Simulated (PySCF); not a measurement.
Geometries of 6 isomers of C5H7F3O, from PBE0-D3(BJ)/def2-SVP geometry optimisation, gas phase in PySCF 2.14.0. One conformer each, no zero-point energy, no frequencies.

Question: Which is lowest in electronic energy at this level?
A.
```xyz
16
angstrom
C     -1.870    0.116   -0.410
C     -0.931   -0.745    0.416
C      0.174    0.033    1.130
O      0.964   -0.799    1.931
C      0.985    0.877    0.178
F      0.569    2.136    0.015
C      2.048    0.463   -0.507
F      2.494   -0.778   -0.439
F      2.774    1.198   -1.306
H     -1.336    0.650   -1.211
H     -2.373    0.873    0.212
H     -2.651   -0.497   -0.885
H     -1.487   -1.300    1.189
H     -0.448   -1.504   -0.228
H     -0.291    0.764    1.815
H      1.348   -1.483    1.371
```
B.
```xyz
16
angstrom
C     -2.376    0.086    0.461
C     -1.039    0.454   -0.118
C     -0.273   -0.469   -1.002
F      0.402    0.062   -2.052
C      0.239   -0.155    0.376
O      1.317    0.714    0.489
C      2.513    0.171    0.130
F      2.895   -0.762    1.030
F      3.410    1.152    0.154
H     -3.189    0.316   -0.244
H     -2.430   -0.988    0.695
H     -2.567    0.639    1.394
H     -0.896    1.504   -0.398
H     -0.657   -1.472   -1.217
H      0.200   -0.942    1.140
H      2.490   -0.300   -0.868
```
C.
```xyz
16
angstrom
C      1.985    1.295   -0.017
O      1.689   -0.009   -0.434
C      0.566   -0.523    0.168
C     -0.177   -1.581   -0.559
C     -0.774   -0.204   -0.441
C     -1.954    0.045    0.433
F     -1.994    1.316    0.848
F     -1.932   -0.730    1.528
F     -3.106   -0.197   -0.202
H      1.147    1.989   -0.218
H      2.212    1.337    1.065
H      2.870    1.630   -0.575
H      0.605   -0.588    1.266
H      0.204   -1.860   -1.543
H     -0.625   -2.388    0.024
H     -0.764    0.426   -1.335
```
D.
```xyz
16
angstrom
C     -1.298    1.429   -0.480
C     -0.952    0.664    0.554
C      0.010   -0.493    0.482
C     -0.685   -1.831    0.402
F      0.764   -0.464    1.642
O      0.883   -0.424   -0.608
C      1.782    0.602   -0.634
F      1.619    1.292   -1.777
F      3.020    0.095   -0.657
H     -0.854    1.287   -1.469
H     -2.033    2.229   -0.365
H     -1.402    0.808    1.542
H      0.072   -2.627    0.437
H     -1.250   -1.904   -0.535
H     -1.373   -1.945    1.250
H      1.681    1.285    0.224
```
E.
```xyz
16
angstrom
C     -2.470   -0.027    0.167
C     -1.213   -0.448   -0.576
C      0.046    0.144    0.029
C      1.304   -0.247   -0.687
O      1.368   -0.954   -1.654
C      2.607    0.330   -0.085
F      2.755   -0.106    1.171
F      3.669   -0.020   -0.782
F      2.542    1.665   -0.045
H     -2.441   -0.346    1.222
H     -2.596    1.068    0.158
H     -3.370   -0.468   -0.287
H     -1.274   -0.151   -1.635
H     -1.123   -1.546   -0.586
H      0.167   -0.148    1.089
H      0.009    1.249    0.050
```
F.
```xyz
16
angstrom
C     -1.832   -0.017    0.960
C     -1.225    0.447   -0.335
C     -0.407   -0.475   -1.175
F     -0.511   -0.390   -2.523
C      0.260    0.658   -0.464
O      1.030    0.415    0.671
C      2.235   -0.165    0.443
F      2.095   -1.499    0.267
F      2.979    0.020    1.530
H     -2.007    0.832    1.637
H     -1.166   -0.719    1.480
H     -2.795   -0.518    0.781
H     -1.812    1.167   -0.914
H     -0.218   -1.493   -0.821
H      0.601    1.500   -1.079
H      2.753    0.242   -0.445
```

Answer: E. That is `CCCC(=O)C(F)(F)F`, 15.8 kcal/mol below the next.

```json
{"SMILES": "CCCC(=O)C(F)(F)F", "atoms numbered as above": "[CH3:1][CH2:2][CH2:3][C:4](=[O:5])[C:6]([F:7])([F:8])[F:9]", "E (Eh)": "-568.49765", "relative (kcal/mol)": "0.0", "relative (kJ/mol)": "0.0", "dipole (D)": "2.59"}
{"SMILES": "C=C[C@](C)(F)OC(F)F", "atoms numbered as above": "[CH2:1]=[CH:2][C@:3]([CH3:4])([F:5])[O:6][CH:7]([F:8])[F:9]", "E (Eh)": "-568.47246", "relative (kcal/mol)": "15.8", "relative (kJ/mol)": "66.1", "dipole (D)": "2.89"}
{"SMILES": "CO[C@@H]1C[C@H]1C(F)(F)F", "atoms numbered as above": "[CH3:1][O:2][C@@H:3]1[CH2:4][C@H:5]1[C:6]([F:7])([F:8])[F:9]", "E (Eh)": "-568.46490", "relative (kcal/mol)": "20.5", "relative (kJ/mol)": "86.0", "dipole (D)": "1.55"}
{"SMILES": "C[C@@H]1[C@@H](F)[C@@H]1OC(F)F", "atoms numbered as above": "[CH3:1][C@@H:2]1[C@@H:3]([F:4])[C@@H:5]1[O:6][CH:7]([F:8])[F:9]", "E (Eh)": "-568.45351", "relative (kcal/mol)": "27.7", "relative (kJ/mol)": "115.9", "dipole (D)": "1.43"}
{"SMILES": "C[C@@H]1[C@@H](F)[C@H]1OC(F)F", "atoms numbered as above": "[CH3:1][C@@H:2]1[C@@H:3]([F:4])[C@H:5]1[O:6][CH:7]([F:8])[F:9]", "E (Eh)": "-568.45204", "relative (kcal/mol)": "28.6", "relative (kJ/mol)": "119.7", "dipole (D)": "3.37"}
{"SMILES": "CC[C@@H](O)C(F)=C(F)F", "atoms numbered as above": "[CH3:1][CH2:2][C@@H:3]([OH:4])[C:5]([F:6])=[C:7]([F:8])[F:9]", "E (Eh)": "-568.44053", "relative (kcal/mol)": "35.8", "relative (kJ/mol)": "150.0", "dipole (D)": "1.81"}
```

As drawn, the lowest has a C=O bond, which the highest lacks; the highest has an O–H bond and a C=C bond outside aromatic rings, which the lowest lacks.

Run times: 6 timed runs behind this (PBE0-D3(BJ)/def2-SVP geometry optimisation; inputs of 16 atoms) took 88 s to 3.7 min of wall time each (median 2.2 min), on one thread of various Arm Neoverse and Intel Xeon processors. The hosts were shared with other jobs, which can slow a run.
